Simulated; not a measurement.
Reactions of `C[CH2][SbH2]`.

Calculated with an electronic-structure code (gas phase, PBE0-D4/def2-TZVP geometries, no zero-point term in ΔE). CBS: MP2 limit from def2 TZ/QZ plus the TZ coupled-cluster correction, frozen cores. This one scheme is used for every species, atoms too. Double bonds are as drawn, so ΔE can hold a change between cis and trans. Functionals use def2-TZVPP. Open shells (•) are unrestricted, without spin–orbit coupling. Spin–orbit coupling would lower the free atoms: a little for F. Elements past krypton have def2 core potentials. For In, Sb, Zr outer-core shells are correlated without core-valence functions, so the limit isn't a true one: a few kJ/mol of doubt a bond, and 10 to 20 or more in all where bonds break to atoms. Each species was taken in one conformer, which may not be the lowest.

```tsv
reaction	MP2/CBS(def2) (kJ/mol)	B2PLYP (kJ/mol)	r2SCAN-D4 (kJ/mol)	ωB97X-V (kJ/mol)
`C[CH2][SbH2]` + `[OH][InH][Cl]` → `C[CH2][In]([OH])[Cl]` + `[SbH3]`	-3	-4	-2	-1
`C[CH2][SbH2]` + `FCS` → `[SH][SbH2]` + `CCCF`	-88	-92	-92	-91
`C[CH2][SbH2]` + `N[Si](O)(F)Cl` → `N[Si](O)(Cl)[SbH2]` + `CCF`	185	173	168	165
`C[CH2][SbH2]` + `[NH2][Zr]([Cl])([Cl])[Cl]` → `C[NH][Zr]([Cl])([Cl])[Cl]` + `[CH3][SbH2]`	27	23	24	24
`C[CH2][SbH2]` + `F[SiH2]C=S` → `F[SiH2][SbH2]` + `CCC=S`	-35	-39	-46	-43
`C[CH2][SbH2]` + F• → `C[CH2][SbH]`• + H–F	-322	-288	-287	-278
`C[CH2][SbH2]` + `N/C=C/CS` → `C[CH2][SbH][SH]` + `C/C=C/N`	-109	-102	-102	-98
`C[CH2][SbH2]` + `NC(O)(F)O[SiH3]` → `C[CH2][SbH][OH]` + `NC(F)O[SiH3]`	-37	-30	-20	-19
`C[CH2][SbH2]` + `CCB(N)O` → `[NH2][SbH2]` + `CCB(O)CC`	111	108	106	101
`C[CH2][SbH2]` + CH₃SH → `C[S][SbH2]` + `CC`	-71	-72	-75	-69
```

(1) Give the CCSD(T)/CBS values in the same order. (An estimate is asked.)

Largest T1 diagnostic: 0.015, for `[OH][InH][Cl]`.

## Answers

(1) The program gave: -3, -90, 178, 26, -35, -293, -104, -29, 107, -69 kJ/mol.

Wall-clock times of runs on species here (2 to 17 atoms): PBE0-D4/def2-TZVPP single point (30 runs), 0.15 to 17 s each on 2 to 8 threads, plus one NVIDIA H100 GPU for one of the runs; PBE0-D4/def2-TZVP vibrational analysis (25 runs), 1.2 s to 5.7 min each on 2 to 4 threads, plus one NVIDIA H100 GPU for one of the runs. They ran on various AMD EPYC, Arm Neoverse and Intel Xeon processors (where recorded). Some hosts and some GPUs were shared with other jobs. The program was a development build.
